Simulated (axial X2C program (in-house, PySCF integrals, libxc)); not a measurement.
**Low determinants of Md**

Calculated with an in-house all-electron X2C program for linear molecules (integrals from PySCF), basis dyall-cv3z (cores contracted in-house), spin-free (one-electron X2C) and two-component (2c, atomic mean-field Coulomb and Gaunt terms). Energies in eV from the lowest row of each column (rows without correlated energies are left out; n/a marks j-coupled starts, which PBE0 does not hold); electrons by l are Mulliken totals of the Hartree–Fock solution, and PBE0 can relax to another configuration under the same block occupation. Coupled cluster uses truncated natural virtuals with an MP2 remainder. Frozen shells in the correlated columns: 5 s, 4 p, 3 d, 1 f.

Spin-free determinants:

| electrons by l | M_S, M_L | HF | MP2 | CCSD(T) | PBE0 |
| --- | --- | --- | --- | --- | --- |
| s14 p30 d30 f27 | 1/2, 0 | 0.00 | 0.09 | 0.00 | 0.00 |
| s14 p30 d30 f27 | 1/2, 1 | 0.06 | 0.13 | 0.02 | 0.02 |
| s14 p30 d30 f27 | 1/2, 3 | 0.02 | 0.10 | 0.03 | 0.23 |
| s14 p30 d30 f27 | 1/2, 2 | 0.11 | 0.16 | 0.06 | 0.01 |
| s13 p30 d30 f28 | 1/2, 0 | 3.58 | 0.00 | 1.33 | 1.33 |

Two-component determinants:

```json
{"electrons by l": "s14 p30 d30 f27", "2M_J": "1", "HF": "0.00", "MP2": "0.01", "CCSD(T)": "0.00", "PBE0": "0.11"}
{"electrons by l": "s14 p30 d30 f27", "2M_J": "3", "HF": "0.06", "MP2": "0.04", "CCSD(T)": "0.02", "PBE0": "0.03"}
{"electrons by l": "s14 p30 d30 f27", "2M_J": "7", "HF": "0.00", "MP2": "0.00", "CCSD(T)": "0.02", "PBE0": "0.17"}
{"electrons by l": "s14 p30 d30 f27", "2M_J": "5", "HF": "0.09", "MP2": "0.06", "CCSD(T)": "0.04", "PBE0": "0.00"}
```

Tabulated ground level (NIST Atomic Spectra Database, from theory): J = 7/2; in such heavy atoms levels mix terms and configurations.

Spin-free rows of one term, and 2c rows of one J level, should be degenerate; broken spherical symmetry, the missing current term of PBE0 and determinants that mix terms or J levels spread them. The search is wide but not exhaustive and can miss a configuration; gaps between s and d configurations can be off by some tenths of an eV with this basis and core.

The run took 8 min on 1 thread of AMD EPYC 7R43 64-Core Processor (Zen 3), with other jobs on the host.
